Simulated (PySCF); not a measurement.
C5H5Ga (SMILES [Ga+].c1cc[cH-]c1), singlet, geometry from GFN2-xTB (such geometries of metal compounds can be far from the true shape). Base run: PySCF with MN15/3-21G.

Geometry (Å):
```xyz
11

Ga     0.8205     0.0783    -0.8439
C     -0.2266    -1.0913     1.1180
C     -1.2369    -0.9698     0.1470
C     -1.5278     0.3974    -0.0088
C     -0.6973     1.1209     0.8658
C      0.1069     0.2008     1.5622
H      0.1405    -2.0164     1.5346
H     -1.7767    -1.7859    -0.3079
H     -2.3286     0.8086    -0.6036
H     -0.7526     2.1815     1.0561
H      0.7734     0.4355     2.3775
```
All else is at PySCF's defaults.

All variants below ran on the same shared machine, one core each. Differences are taken from the largest grid of the series, which the next largest meets within 10 µEh (grids.atom_grid = (150, 974): -2107.196750 Eh). The cheapest run took very roughly 7 core-seconds.

```
setting                                    grid points  cost, times the cheapest (rough)  difference in total energy (µEh)
-----------------------------------------  -----------  --------------------------------  --------------------------------
grids.atom_grid = (50, 194)                      72152                                 1                              3987
grids.level = 2                                  96192                                 1                                16
grids.prune = dft.gen_grid.treutler_prune       123952                                 2                                17
base                                            140536                                 2                                12
grids.level = 4                                 251960                                 3                                 0
grids.prune = off                               227816                                 3                                12
grids.level = 7                                 771768                                 8                                 1
grids.atom_grid = (150, 974)                    878104                                10                         reference
```

Times come from a shared machine, hold the start-up and are rough.
